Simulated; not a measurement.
`BN[SiH](C)C` → `BN[SiH2]C` + `[CH2]` (triplet) at 500 K and 1 bar (formal loss of a carbene).

Isolated molecules relaxed with PBE0-D4/def2-TZVP; ΔE leaves out vibrations. CCSD(T)/CBS is the MP2 limit (def2-TZVPP, def2-QZVPP) plus CCSD(T) − MP2 in def2-TZVPP, frozen cores. This one scheme is used for every species. Triplets are unrestricted, without spin–orbit coupling. One conformer a species, not always the lowest.

```csv
species,CCSD(T)/CBS energy (Eh),H − E (kJ/mol),S (J/(mol·K))
`BN[SiH](C)C`,-450.78732,375.3,448.6
`BN[SiH2]C`,-411.50828,288.8,398.4
`[CH2]` (triplet),-39.09499,62.7,213.9
```

H − E and S are ideal-gas, rigid-rotor, harmonic terms from PBE0-D4/def2-TZVP, for one conformer and one mirror image of each species, with the whole ground term of open shells counted as degenerate. 1 Eh = 2625.50 kJ/mol, R = 8.31446 J/(mol·K).

Q: By hand: ΔE, ΔH, ΔS and ΔG.

A: ΔE = (-411.50828) + (-39.09499) − (-450.78732) = 0.18405 Eh = 483.2 kJ/mol. Δ(H − E) = 288.8 + 62.7 − 375.3 = -23.8, so ΔH = 459.4 kJ/mol. ΔS = 398.4 + 213.9 − 448.6 = 163.7 J/(mol·K). ΔG = 459.4 − 500 × (163.7)/1000 = 377.5 kJ/mol.

Q: By hand: the equilibrium constant, and the temperature at which ΔG would vanish if ΔH and ΔS stayed fixed.

A: log₁₀ K = −ΔG/(RT ln 10) = -39.4. ΔG = 0 at ΔH/ΔS = 2806 K, far beyond where these terms or the molecules hold.

The number of gas molecules changes by +1, which sets the sign of ΔS. A doubt of 5 kJ/mol in ΔE shifts log₁₀ K by 0.5 here. Other conformers and mirror images would add mixing entropy, several J/(mol·K) or more a flexible species. Modes under 60 cm⁻¹, often nearly free rotors, make the harmonic entropy too high. A triplet takes part, so the spin changes. These are equilibria of isolated gas molecules and say nothing of rates. Largest T1 diagnostic: 0.012 (customary marks: 0.02 for closed shells, 0.045 for open ones).

Wall times of runs on species here (3 to 15 atoms): PBE0-D4/def2-TZVPP single point (3 runs), 0.5 to 5 s each on 2 to 4 threads; CCSD(T)/def2-QZVPP single point (2 runs), 5.5 to 17 s each on 2 threads, plus one NVIDIA H100 GPU for one of the runs; PBE0-D4/def2-TZVP relaxation (3 runs), 2.4 to 37 s each on 2 to 4 threads; PBE0-D4/def2-TZVP vibrational analysis (3 runs), 1.9 s to 3.8 min each on 2 to 4 threads. They ran on AMD EPYC 7R13 or Arm Neoverse V2 (where recorded). Some hosts and some GPUs were shared with other jobs. The program was a development build.
